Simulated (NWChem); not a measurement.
```csv
,SMILES,formula,geometry optimised at
A,C/C=C\F,C3H5F,PBE-D3(BJ)/def2-SVP
B,C#C[Si@@H](Cl)C=O,C3H3ClOSi,PBE0/def2-SVP
C,O(C)B(O)Cl,CH4BClO2,PBE0/def2-SVP
D,[OH][Pb][OH],"PbH2O2, singlet",PBE0/def2-SVP
```

**Question.** Rank by dipole moment, lowest first, as NWChem gives it at PW6B95/def2-SVP; def2 core potentials past Kr. Flexible species stand in one conformer each, which need not be the lowest.

**Answer.** A (1.38 D), B (1.71 D), C (1.99 D), D (3.45 D)
